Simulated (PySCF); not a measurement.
# GeH3Se3Br

GeH3Se3Br is a small molecule, neutral, singlet. The structure, one conformer, was relaxed in the gas phase by PBE0-D3(BJ)/def2-SVP. No frequency run checks that it is a minimum.

SMILES: [SeH][Ge]([SeH])([SeH])[Br]

Coordinates in Å:
```
Se1    -1.618    1.206    0.627
Ge2    -0.109   -0.539    0.206
Se3     0.602   -0.551   -2.035
Se4     1.551   -0.424    1.862
Br5    -1.035   -2.640    0.472
H6     -2.224    1.085   -0.710
H7      1.017    0.861   -1.962
H8      1.862    0.973    1.513
```

Shieldings: GIAO PBE0/pcSseg-1. Shifts are against computed references at the same level: H TMS (σ 31.27 ppm).

Task: Give the isotropic shieldings and shifts of the distinct atoms.

Result: 
| atoms | bonded to | σ (ppm) | δ (ppm) |
| --- | --- | --- | --- |
| Se1 | 1 Ge + 1 H | 1657.7 | - |
| Ge2 | 1 Br + 3 Se | 1096.2 | - |
| Se3 | 1 Ge + 1 H | 1642.5 | - |
| Se4 | 1 Ge + 1 H | 1747.7 | - |
| Br5 | 1 Ge | 2279.8 | - |
| H6 | 1 Se | 28.64 | 2.62 |
| H7 | 1 Se | 29.02 | 2.25 |
| H8 | 1 Se | 29.25 | 2.02 |

Values are those of this one static structure; atoms that internal rotation interchanges would show their mean in an NMR spectrum.

Task: By CAM-B3LYP/def2-SVPD (TDDFT singlets, Tamm-Dancoff triplets, ionisation by delta-SCF), where does absorption start, and what does vertical ionisation take?

Result: The lowest singlet lies at 4.07 eV (f 0.012), the strongest of the first 6 at 5.49 eV (f 0.046), the lowest triplet at 3.67 eV; vertical ionisation takes 9.25 eV.

Shieldings and excitations lack spin-orbit coupling, which matters at and next to atoms heavier than Zn.

Wall-clock times with 8 atoms in the input: PBE0/pcSseg-1 NMR shielding, 39 s; TDDFT CAM-B3LYP/def2-SVPD, 4.6 min. They ran on one thread of Intel Xeon 6975P-C. This isn't a like-for-like benchmark. The hosts were shared with other jobs.
